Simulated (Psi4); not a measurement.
H$_{3}$O$_{4}$P, triplet, geometry from GFN2-xTB (a higher spin typed on purpose: for a closed-shell molecule this is an excited state).

Here is a job for Psi4.
```
memory 2 GB

molecule {
0 3
  O     0.77918714    0.89800259    1.38981789
  P    -0.01342712   -0.03654108    0.29402552
  O     1.07614325   -0.55931002   -0.64721325
  O    -0.93075699   -1.31479553   -0.92120897
  O    -0.86101349    1.15096454   -0.32530846
  H     1.63291358    0.52824969    1.60995054
  H    -0.53564913   -2.18592303   -0.95431307
  H    -1.40433700    0.80689686   -1.03471785
}

set basis sto-3g
set reference uks

energy('b97m-v')
print_variables()
```

What does this run give for the number of basis functions, dipole moment, nuclear repulsion energy, total energy, <S^2>?


The number of basis functions is 32, the dipole moment is 1.63 D and the nuclear repulsion energy is 268.1420 Eh. The total energy comes out as -635.7595 Eh and the <S^2> is 2.006.

These values belong to the state on which the SCF converged, which isn't shown to be the lowest.
